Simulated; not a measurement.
Results of a calculation; reference values are marked as such.
Rn26+, 60 electrons, occupied as [Kr] 4d10 4f14.

Level of theory: Dirac Kohn-Sham, PBE, spin-unpolarised, spherical densities, finite nucleus; Fermi nuclear charge, rms radius 5.6915 fm (a radial shooting solver on a logarithmic mesh with Libxc functionals).

Energy parts (hartree):
| part | energy |
|---|---|
| total | -23322.0470 |
| kinetic | 27657.8037 |
| electron-nucleus | -57846.6692 |
| Hartree | 7265.0647 |
| exchange-correlation | -398.2462 |

Orbitals (lengths in bohr, moments of r in powers of bohr; r(90%) holds 90 % of the orbital's charge):
| orbital | occ. | eigenvalue (hartree) | <1/r> | r(90%) |
|---|---|---|---|---|
| 1s1/2 | 2 | -3641.037 | 109.2 | 0.0277 |
| 2s1/2 | 2 | -683.5877 | 27.25 | 0.0984 |
| 2p1/2 | 2 | -659.1594 | 27.22 | 0.0857 |
| 2p3/2 | 4 | -557.9824 | 21.09 | 0.0982 |
| 3s1/2 | 2 | -186.4996 | 9.984 | 0.239 |
| 3p1/2 | 2 | -175.3356 | 9.899 | 0.231 |
| 3p3/2 | 4 | -152.3873 | 8.289 | 0.255 |
| 3d3/2 | 4 | -134.1590 | 8.193 | 0.229 |
| 3d5/2 | 6 | -129.3415 | 7.846 | 0.235 |
| 4s1/2 | 2 | -62.94179 | 4.291 | 0.506 |
| 4p1/2 | 2 | -57.98239 | 4.187 | 0.511 |
| 4p3/2 | 4 | -52.09745 | 3.639 | 0.557 |
| 4d3/2 | 4 | -44.02425 | 3.465 | 0.568 |
| 4d5/2 | 6 | -42.90605 | 3.347 | 0.582 |
| 4f5/2 | 6 | -32.34381 | 3.085 | 0.594 |
| 4f7/2 | 8 | -32.06056 | 3.042 | 0.600 |

The highest occupied level is 4f7/2 at -872.41 eV. The density falls to 0.001 e/bohr^3 at r = 1.27 bohr. The electron density at the nucleus is 3.753e+06 e/bohr^3. Summed over all electrons, <r^2> = 5.984 bohr^2, which gives a Langevin (diamagnetic) susceptibility term of -4.74 x 10^-6 cm^3/mol. For comparison, the ionisation energy in NIST's Atomic Spectra Database is 850 eV (theoretical). In exact Kohn-Sham theory the highest level is minus the ionisation energy, but local and semilocal functionals leave it too shallow, through self-interaction and a potential that decays too fast; potentials with the right tail come closer.

Timing: the run behind this took 0.11 s on one thread (processor not recorded).
